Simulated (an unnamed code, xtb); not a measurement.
One start relaxed at several levels (xtb for GFN2-xTB, else the unnamed code in def2-TZVP with def2 ECPs; correlated levels with the program's default frozen cores; the unnamed code runs restricted): [SnH3]+, start shape: T-shaped.

```xyz
4

Sn     0.0217    -0.3024     0.2776
H      0.5298     0.7746     1.4113
H     -0.4864    -1.3795    -0.8561
H     -0.0651     0.9072    -0.8327
```
Charge +1, spin multiplicity 1.

Bonds are judged by distance (1.2 times the sum of covalent radii, 1.32 for bridging hydrogen, 1.5 where pieces are held stiffly; atoms across a flat four-ring of two O, N, S or halogen bridges, and doubly bridged s-block atoms, are not joined).

```
level     first stationary point  lowering from it (kcal/mol)              final structure  point group  Sn–H bonds (Å)  lowest mode (cm⁻¹)  rough cost (core-s, shared machine)
--------  ----------------------  ---------------------------  ---------------------------  -----------  --------------  ------------------  -----------------------------------
GFN2-xTB                 minimum                          0.0  same bonds, trigonal planar          D3h           1.734                 519                                    -
HF                       minimum                          0.0  same bonds, trigonal planar          D3h           1.678                 715                                   20
MP2                      minimum                          0.0  same bonds, trigonal planar          D3h           1.668                 701                                   30
CCSD(T)                  minimum                          0.0  same bonds, trigonal planar          D3h           1.680                 675                                  100
```

CCSD(T): Frozen orbitals beyond the core potentials: 4.
